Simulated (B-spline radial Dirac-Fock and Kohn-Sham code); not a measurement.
## Hs⁷⁺: non-radiative channels of the 4d5/2 vacancy

System: the Hs⁷⁺ ion in the configuration [Rn] 5f14 6d1 (predicted ground configuration).

These are calculated numbers from a radial B-spline solver; the model is a relativistic independent-particle model: LDA orbitals of the hole state, radiative multipoles to third order, Auger rates from the Coulomb interaction with a continuum orbital, Dirac-Fock energies. Kinetic energies are configuration averages from the vacuum level; the two-hole energies are estimated from single-hole states.

```
transition  kinetic energy (eV)  width (meV)  share (%)
   N5-N6O4                101.6         64.6        1.1
   N5-N6O5                125.9          807       13.5
   N5-N7O4                129.4          973       16.3
   N5-N7O5                154.3         1610       27.1
   N5-O1O3                156.7         26.8        0.5
   N5-O2O3                257.5         27.3        0.5
   N5-N7P1                276.5          230        3.9
   N5-O1O4                306.4         21.1        0.4
   N5-N6O6                307.2         25.8        0.4
   N5-N6O7                311.4         21.0        0.4
   N5-N7P2                315.8          219        3.7
   N5-O1O5                330.7          105        1.8
   N5-N7O6                334.8          162        2.7
   N5-N7O7                339.9          233        3.9
   N5-N7P3                352.5          164        2.7
   N5-O2O5                433.1          106        1.8
   N5-O1O6                510.1         38.5        0.6
   N5-O1O7                514.8         60.0        1.0
   N5-O3O5                598.2          131        2.2
   N5-O4O5                748.0          140        2.3
   N5-O5O5                772.4          153        2.6
   N5-O5O6                951.5          149        2.5
   N5-O5O7                957.5          178        3.0
   N5-O5P3                967.5         24.9        0.4
```

Coster-Kronig rates are the weakest part of this model and often come out 1.5 to 2.5 times too large. The listed channels hold 95 % of the non-radiative rate. Summed by principal shells, of 5.96 eV in all: NNO 65.4 %, NOO 20.8 %, NNP 11.8 %, NOP 1.9 %.
